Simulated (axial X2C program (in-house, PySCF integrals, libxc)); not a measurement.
## Excited states of RgF by EOM-EE-CCSD

Calculated with an in-house all-electron X2C program for linear molecules (integrals from PySCF): two-component X2C with atomic mean-field Coulomb and Gaunt terms, Gaussian nuclei, basis Rg dyall-acv3z, F dyall-av3z with contracted cores.

R = 1.899 Å (near the PBE0 minimum at charge 0 of the determinant lowest at the starting distance; the state shown can have its own minimum elsewhere).

Vertical excitation energies from the closed-shell determinant state of RgF:

```tsv
Ω	excitation (eV)	cm⁻¹	hole of the leading pair	particle of the leading pair	weight of the pair (for Ω = 0 its time-reversed partner can hold as much again)	singles weight
2	1.042	8401	71% Rg dπ, 13% Rg dδ, 11% F pπ	45% Rg dσ, 17% Rg pσ, 14% Rg dπ	0.95	0.96
1	1.217	9818	70% Rg dπ, 14% Rg dδ, 11% F pπ	45% Rg dσ, 17% Rg pσ, 14% Rg dπ	0.87	0.96
3	1.819	14673	100% Rg dδ	45% Rg dσ, 18% Rg pσ, 14% Rg dπ	0.96	0.96
2	1.888	15224	100% Rg dδ	44% Rg dσ, 18% Rg pσ, 14% Rg dπ	0.95	0.96
```

This point took 110 s on 1 thread of Intel(R) Xeon(R) Processor @ 2.30GHz, on a shared host.

Reference electrons by ω block (each with its −ω partner): 1/2: 32, 3/2: 18, 5/2: 8, 7/2: 2. 18 electrons of RgF correlated (inner shells frozen), 88 natural virtual spinors (a truncated set); levels can be off by some tenths of an eV. Roots sought by Ω: (0: 5, 1: 4, 2: 3, 3: 1); the list ends where they run out and leaves out roots under 60 % singles weight. The solver can skip a root, and states that need a further excitation, which the method places far too high, are missing though they may lie low or lowest. T1 of the reference 0.026 (Lee–Taylor). Some roots did not converge and are left out. Number of frozen shells: Rg 6 s, 5 p, 3 d, 2 f; F 1 s. Large amplitudes in the reference (orbital relaxation or multireference character) lower the reliability.
